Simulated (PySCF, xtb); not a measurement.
Ga(Me)3(PH3) (C3H12GaP), SMILES P.[CH3][Ga]([CH3])[CH3] (of its parts, which are bonded in the computed structure), neutral, multiplicity 1.

GFN2-xTB (xtb 6.7.1) at its own geometry gives an orbital gap of 3.78 eV and a dipole moment of 3.02 D.

Coordinates come from a B3LYP-D3(BJ)/def2-SVP optimisation. The isomer is the one that the SMILES or the coordinates give; other isomers of the formula were not compared.

Question: What does PBE/def2-TZVP in PySCF give? (Estimate from the structure and the level; the computed values follow.)

Answer: gap 4.94 eV (levels -5.80 and -0.86 eV), dipole 2.91 D.
